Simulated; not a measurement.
A barrier at the coupled-cluster level

Start structure (CH₄BF₂N, closed shell), relaxed at PBE0-D4/def2-TZVP:

```xyz
9
angstrom
B -0.9421 -0.9639 0.3026
F -1.7722 -1.8526 -0.2414
N -0.1329 -0.1619 -0.4945
C 0.8036 0.8334 -0.0278
H -0.1934 -0.2731 -1.4927
F -0.9208 -0.8776 1.6311
H 0.7817 0.8641 1.0608
H 1.8263 0.6010 -0.3387
H 0.5497 1.8305 -0.3992
```

The step: CH₄BF₂N ([CH3][NH][B]([F])[F]) → CH₃BFN ([CH3][N][B][F]) + HF; bonds formed: F2–H5; bonds broken: B1–F2, N3–H5. Basis: def2-TZVPP and def2-QZVPP; cores frozen in the correlated methods. Extrapolation: Hartree–Fock as exp(−7.88 √X), correlation as X^−2.97. Energies below are by CCSD(T) at an estimated basis limit (MP2 extrapolated from triple and quadruple zeta, plus CCSD(T) − MP2 in triple zeta).

Task: What are the electronic barrier and the energy of the step, from the start structure to the end structure? (To be estimated.)

Result: By the calculation: Barrier 83.66 kcal/mol; step energy 71.49 kcal/mol (uphill); reverse barrier, their difference, 12.17 kcal/mol. Barrier and step energy count from the start structure, the reverse barrier from the end structure.

The saddle point: One imaginary mode of 438i cm⁻¹.
| pair | start (Å) | saddle (Å) | end (Å) |
| --- | --- | --- | --- |
| F2–H5 | 2.56 | 1.02 | 0.94 |
| B1–F2 | 1.33 | 1.90 | 3.18 |
| N3–H5 | 1.01 | 1.55 | 1.83 |

Zero-point energy (harmonic, PBE0-D4): ZPE is 41.11 kcal/mol at the start and 37.27 kcal/mol at the saddle, so the barrier goes from 83.66 to 79.82 kcal/mol.

First-order rate constant out of the start structure at 498 K by transition-state theory, with harmonic vibrational free energies alone and no tunnelling: ΔA‡ = 78.97 kcal/mol, so k = (kB T/h) exp(−ΔA‡/kB T) ≈ 10^-22 s⁻¹ (an order of magnitude at best: rotation, the number of equivalent paths and anharmonicity are left out).

No T1 diagnostic of these runs exceeds 0.014.

Labels in which every atom is bracketed show which atoms are joined, not bond orders.

For scale, one of the runs: CCSD(T)/def2-TZVPP, 211 basis functions, launched by `dft run in.yaml --threads 4 --pin off --events-out ev --progress --plain --max-ram 9574MiB`. Time: 94 s of wall clock on 4 CPU threads of an Intel Xeon; the host was shared. Peak host memory: 3.3 GiB.
